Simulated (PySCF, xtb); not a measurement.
C₂H₂N₃, SMILES C1=NC=N[N]1 (connectivity only; charge and spin as stated), charge -1, multiplicity 1.

Harmonic wavenumbers (cm⁻¹) from GFN2-xTB in xtb at its own minimum, in rising order: 661, 673, 826, 832, 964, 965, 1080, 1149, 1169, 1273, 1296, 1404, 1503, 3013, 3026.

### Question
What does PBE-D3(BJ)/def2-SVPD (PySCF) give at its own minimum? (Estimate from the structure and the level; the computed values follow.)

### Answer
681, 695, 769, 773, 950, 955, 1035, 1139, 1158, 1227, 1254, 1348, 1451, 3087, 3093. Paired by order, the mean absolute difference is 39 cm⁻¹ and the zero-point energies are 28.4 and 28.0 kcal/mol.
